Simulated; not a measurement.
A geometry optimisation was started from the structure below. Ge2H10Si2, drawn as [SiH3][GeH2][SiH2][GeH3].

```xyz
14

Ge    -0.5683     0.5879     0.8166
Si     0.5516    -0.5899    -0.8268
Ge     2.7840    -0.7610    -0.2496
Si    -2.7995     0.7557     0.2342
H      0.0451     2.0055     0.9435
H     -0.4373    -0.1607     2.1673
H     -0.0309    -1.9345    -0.9477
H      0.4266     0.1199    -2.1083
H      3.5425    -1.5499    -1.3472
H      3.3882     0.6602    -0.1169
H      2.9064    -1.5034     1.1054
H     -3.5223     1.5037     1.2733
H     -2.9146     1.4594    -1.0517
H     -3.3716    -0.5929     0.1078
```
Charge 0, spin multiplicity 1.

Level of theory: PBE/def2-TZVP, restricted.

After 7 energy evaluations the energy has fallen by 16.32 kJ/mol and the intended bonds are there. The end point (Cs): minimum.

Final geometry:
```xyz
14

Ge    -0.6266     0.6029     0.8202
Si     0.6097    -0.6077    -0.8354
Ge     2.9259    -0.8040    -0.2698
Si    -2.9448     0.8025     0.2598
H     -0.0072     2.0166     0.9837
H     -0.4820    -0.1156     2.1883
H      0.0171    -1.9764    -0.9850
H      0.4779     0.0928    -2.1540
H      3.7041    -1.5899    -1.3543
H      3.5674     0.5982    -0.1316
H      3.0901    -1.5453     1.0793
H     -3.6865     1.5631     1.3138
H     -3.0913     1.5202    -1.0445
H     -3.5540    -0.5575     0.1293
```

Another start of this set ends 14.00 kJ/mol lower at this level ([SiH3][GeH]([SiH3])[GeH3]; Cs). Bonds are judged by distance (1.2 times the sum of covalent radii, 1.32 for bridging hydrogen, 1.5 where pieces are held stiffly; atoms across a flat four-ring of two O, N, S or halogen bridges, and doubly bridged s-block atoms, are not joined).
